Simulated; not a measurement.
Task: These are the eigenvalues of the occupied orbitals of an atom or ion with whole-number occupations (Ry). Method: Dirac Kohn-Sham, PBE, spin-unpolarised, spherical densities, finite nucleus; Fermi nuclear charge, rms radius of each element as measured or else 0.836 A^(1/3) + 0.57 fm; computed with a radial shooting solver on a logarithmic mesh with Libxc functionals.

1s1/2: -8129.942
2s1/2: -1561.553
2p1/2: -1508.784
2p3/2: -1256.223
3s1/2: -440.6765
3p1/2: -416.4288
3p3/2: -358.3601
3d3/2: -319.2398
3d5/2: -307.2865
4s1/2: -157.8908
4p1/2: -146.9367
4p3/2: -131.4598
4d3/2: -113.7804
4d5/2: -110.8407
4f5/2: -87.74438
4f7/2: -86.95490

Which element is it, and in what charge state? The configuration may be excited. Open shells, if any, fill j = l - 1/2 first.

Result: Z = 90, thorium, charge +31: Th31+ in [Kr] 4d10 4f13. The list shows which subshells hold electrons but not how many an open one holds; the 1s level, -4065 hartree, gives Z - s = 90.2 by -(Z - s)^2/2, which with screening and relativity narrows Z to a few neighbours, and the depths of the outer levels then fix element, charge and occupations together.

Cost: the calculation behind this took 0.11 s of wall time on one thread (processor not recorded).
